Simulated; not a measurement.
Correlation energies from several functionals, in hartree. Species: Al2+ [Ne] 3s1; K+ [Ar]; N4+ [He] 2s1. Method: non-relativistic Kohn-Sham, LDA (Slater exchange, Perdew-Wang correlation), spin-polarised, spherical densities, point nucleus; computed with a radial shooting solver on a logarithmic mesh with Libxc functionals. Every spin shell is full or empty, so the densities are truly spherical. Functionals are evaluated on that one density, not self-consistently.

functional	Al2+	K+	N4+
PW92	-0.87670	-1.4704	-0.21435
Wigner	-0.54277	-0.93948	-0.11384
PBE	-0.39168	-0.72331	-0.056906
PBEsol	-0.46376	-0.83928	-0.073729
P86	-0.44032	-0.82168	-0.065564
AM05	-0.79050	-1.3372	-0.18761
OP (B88)	-0.43145	-0.74882	-0.078147
TPSS	-0.39314	-0.72769	-0.055099
B95	-0.46197	-0.84874	-0.077057
Tao-Mo	-0.35390	-0.66901	-0.039703

Timing: 3 timed runs behind this took 0.12 to 0.18 s of wall time each, on one thread (processor not recorded).
